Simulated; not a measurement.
Program: an electronic-structure code.

Input:

```yaml
accuracy: low
crystal:
  lattice:
    - [7.573114, 0.0, 0.0]
    - [3.786557, 6.558509, 0.0]
    - [0.0, 0.0, 18.486426]
  atoms:
    - { symbol: H, position: [0.1111111, 0.1111111, 0.0540937] }
    - { symbol: H, position: [0.4444444, 0.1111111, 0.0540937] }
    - { symbol: H, position: [0.7777778, 0.1111111, 0.0540937] }
    - { symbol: H, position: [0.1111111, 0.4444444, 0.0540937] }
    - { symbol: H, position: [0.4444444, 0.4444444, 0.0540937] }
    - { symbol: H, position: [0.7777778, 0.4444444, 0.0540937] }
    - { symbol: H, position: [0.1111111, 0.7777778, 0.0540937] }
    - { symbol: H, position: [0.4444444, 0.7777778, 0.0540937] }
    - { symbol: H, position: [0.7777778, 0.7777778, 0.0540937] }
    - { symbol: C, position: [0.1111111, 0.1111111, 0.1135969] }
    - { symbol: C, position: [0.4444444, 0.1111111, 0.1135969] }
    - { symbol: C, position: [0.7777778, 0.1111111, 0.1135969] }
    - { symbol: C, position: [0.1111111, 0.4444444, 0.1135969] }
    - { symbol: C, position: [0.4444444, 0.4444444, 0.1135969] }
    - { symbol: C, position: [0.7777778, 0.4444444, 0.1135969] }
    - { symbol: C, position: [0.1111111, 0.7777778, 0.1135969] }
    - { symbol: C, position: [0.4444444, 0.7777778, 0.1135969] }
    - { symbol: C, position: [0.7777778, 0.7777778, 0.1135969] }
    - { symbol: C, position: [-0.1111111, 0.2222222, 0.1414706] }
    - { symbol: C, position: [0.2222222, 0.2222222, 0.1414706] }
    - { symbol: C, position: [0.5555556, 0.2222222, 0.1414706] }
    - { symbol: C, position: [-0.1111111, 0.5555556, 0.1414706] }
    - { symbol: C, position: [0.2222222, 0.5555556, 0.1414706] }
    - { symbol: C, position: [0.5555556, 0.5555556, 0.1414706] }
    - { symbol: C, position: [-0.1111111, 0.8888889, 0.1414706] }
    - { symbol: C, position: [0.2222222, 0.8888889, 0.1414706] }
    - { symbol: C, position: [0.5555556, 0.8888889, 0.1414706] }
    - { symbol: C, position: [-0.11466683, 0.21894242, 0.22683384] }
    - { symbol: C, position: [0.22903944, 0.22836655, 0.23127631] }
    - { symbol: C, position: [0.56398857, 0.21349072, 0.22419063] }
    - { symbol: C, position: [-0.10756859, 0.55104402, 0.22308994] }
    - { symbol: C, position: [0.22835854, 0.54879461, 0.22481047] }
    - { symbol: C, position: [0.55856789, 0.54495064, 0.2269405] }
    - { symbol: C, position: [-0.12091519, 0.89249645, 0.22317704] }
    - { symbol: C, position: [0.21164794, 0.89742263, 0.22811561] }
    - { symbol: C, position: [0.56613901, 0.88044057, 0.22448686] }
    - { symbol: C, position: [-0.00831187, 0.00433914, 0.25024952] }
    - { symbol: C, position: [0.33386912, 0.0030503, 0.25630525] }
    - { symbol: C, position: [0.65482917, 0.00568297, 0.25016377] }
    - { symbol: C, position: [-0.01305569, 0.33827569, 0.25187031] }
    - { symbol: C, position: [0.32908268, 0.33793531, 0.25100291] }
    - { symbol: C, position: [0.66005788, 0.33211466, 0.2511254] }
    - { symbol: C, position: [-0.00435031, 0.67487181, 0.24839146] }
    - { symbol: C, position: [0.31726541, 0.67211415, 0.25054981] }
    - { symbol: C, position: [0.65068403, 0.6755938, 0.2507187] }
    - { symbol: Cl, position: [0.31908723, -0.00025947, 0.35264746] }
    - { symbol: Cl, position: [0.67316191, 0.01229042, 0.34939486] }
    - { symbol: Cl, position: [0.00254993, 0.3216869, 0.34909279] }
    - { symbol: Cl, position: [0.34279688, 0.33143648, 0.36407548] }
    - { symbol: Cl, position: [0.6637943, 0.34478639, 0.34757147] }
    - { symbol: Cl, position: [-0.00039881, 0.66669772, 0.34692085] }
    - { symbol: Cl, position: [0.31044674, 0.68784847, 0.34662727] }
    - { symbol: Cl, position: [0.6677763, 0.67362655, 0.34700937] }
    - { symbol: F, position: [0.51396919, 0.27466698, 0.46355109] }
basis:
  ecutwfc: 420.0
kpoints:
  mp_grid: { grid: [2, 2, 1] }
hamiltonian:
  xc: lda
  pseudopotentials: { kind: paw, paw: { folder: soft_1 } }
scf:
  occupations: { method: fermi_dirac, width: 0.02 }
  lower_state_search: "off"
  max_iter: 50
md:
  timestep: 0.75
  n_steps: 25
  ensemble: nvt_langevin
  initial_velocities: maxwell_boltzmann
  seed: 647879
  constraints:
    - { sites: [0, 1, 2, 3, 4, 5, 6, 7, 8, 9, 10, 11, 12, 13, 14, 15, 16, 17, 18, 19, 20, 21, 22, 23, 24, 25, 26] }
```

Command:

```bash
$ dft run input.yaml --threads 4 --pin off --max-ram 10240MiB --backend cpu --events-out ev --progress --plain --runs-dir out
```

What happens when this is run?

The input was rejected before any iteration.

```
Error: invalid value for `md.temperature`: is required — the nvt_* ensembles, npt_langevin and the maxwell_boltzmann velocity draw need a target temperature in K
```

Run time: the LDA dynamics run behind this (54 atoms in its input) lasted 0.03 s of wall time on 4 threads of Arm Neoverse N1. The host was shared, and the program was a development build.
